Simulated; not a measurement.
The numbers below are computed, except where a source is named.
Cm XIII, configuration [Hg] 5f2 6p2. Level of theory: scalar-relativistic Kohn-Sham, BLYP, spin-polarised, spherical densities, finite nucleus; open shells are filled with parallel spins first (spin-orbit coupling, left out, can overturn this in heavy ions); Fermi nuclear charge, rms radius 5.8153 fm (a radial shooting solver on a logarithmic mesh with Libxc functionals).

Normalised radial functions P(r) = r R(r), r in bohr:

r	6p down
0.00189	0.0094
0.002888	0.0181
0.004449	0.0347
0.006798	0.0637
0.01047	0.1115
0.01613	0.1752
0.02465	0.2243
0.03796	0.1845
0.05801	-0.0213
0.08936	-0.2848
0.1365	-0.1743
0.2103	0.3456
0.324	0.2094
0.495	-0.5704
0.7625	-0.1127
1.165	0.9869
1.795	0.7171
2.743	0.1124
4.224	0.0022

6p down (empty): eigenvalue -186.68 eV, 4 radial nodes at r = 0.0561, 0.159, 0.362, 0.792 bohr, <r> = 1.37 bohr, 90 % of the charge inside 1.91 bohr.

Timing: the calculation behind this needed 0.37 s of wall time on one thread (processor not recorded).
